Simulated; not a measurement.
Species: Gd II. Configuration: [Xe] 4f7 5d1 6s1. Calculated with a radial shooting solver on a logarithmic mesh with Libxc functionals: scalar-relativistic Kohn-Sham, exchange-only PBE, spin-polarised, spherical densities, point nucleus; open shells are filled with parallel spins first (spin-orbit coupling, left out, can overturn this in heavy ions).

Normalised radial functions P(r) = r R(r), r in bohr:

```
   r/bohr * 5s down, o 6s up (the largest magnitude, 1.02, reaches the edge; | marks zero, & curves that meet)
 0.001949                             |o*
 0.002663                             |o*
 0.003609                             |o *
 0.004891                             |o *
 0.006629                             |o  *
 0.008984                             |o  *
  0.01218                             |o  *
  0.01663                             |o *
  0.02254                             o*
  0.03055                            *o
  0.04141                         * o |
  0.05612                      *    o |
  0.07606                       *   o |
   0.1039                             &
   0.1408                             | o    *
   0.1908                             |  o      *
   0.2587                             |o *
   0.3505                   *      o  |
   0.4751               *        o    |
   0.6439                            *o
   0.8796                             |      o           *
    1.192                             |      o                   *
    1.616                             o                    *
     2.19                   o         |         *
    2.968             o               |  *
    4.022               o             *
    5.494                     o       *
    7.446                          o  *
    10.09                             &
```

5s down: eigenvalue -52.359 eV, 4 radial nodes at r = 0.0266, 0.106, 0.276, 0.655 bohr, <r> = 1.35 bohr, 90 % of the charge inside 1.94 bohr. 6s up: eigenvalue -9.447 eV, 5 radial nodes at r = 0.0266, 0.105, 0.275, 0.637, 1.59 bohr, <r> = 3.66 bohr, 90 % of the charge inside 5.31 bohr.

Timing: the run behind this needed 0.3 s of wall time on one thread (processor not recorded).
